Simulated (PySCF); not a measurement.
Ga2(mu-NH2)2(Me)4 (C4H16Ga2N2), SMILES [NH2][Ga]([CH3])[CH3].[CH3][Ga]([CH3])[NH2] (of the two monomers; the molecule is their bridged dimer), neutral, multiplicity 1.

The structure is a stationary point at PBE0-D3(BJ)/def2-SVP. The isomer is the one that the SMILES or the coordinates give; other isomers of the formula were not compared. Other conformers were not sampled.

The numbers are results of TDA-LC-ωPBE/def2-SVP in PySCF 2.14.0, not measurements.

Vertical excitations.  State labels are in the subgroup C2v.

Computed lowest excited states:
```
state  symmetry  energy (eV)  λ (nm)      f                              main pairs
-----  --------  -----------  ------  -----  --------------------------------------
S1           A2         7.87     158  0.000                        HOMO→LUMO+1 83 %
S2           B1         8.11     153  0.315                          HOMO→LUMO 75 %
S3           B2         8.27     150  0.000  HOMO−1→LUMO+1 79 %, HOMO−2→LUMO+5 15 %
S4           A2         8.31     149  0.000  HOMO−2→LUMO+1 78 %, HOMO−1→LUMO+5 16 %
S5           B1         8.32     149  0.000    HOMO−2→LUMO 62 %, HOMO−1→LUMO+2 25 %
S6           A1         8.37     148  0.366    HOMO−1→LUMO 67 %, HOMO−2→LUMO+2 25 %
T1           A2         7.49     165      0      HOMO→LUMO+1 76 %, HOMO−3→LUMO 13 %
T2           B1         7.53     165      0      HOMO→LUMO 64 %, HOMO−3→LUMO+1 17 %
```
Triplets are in the Tamm–Dancoff approximation.
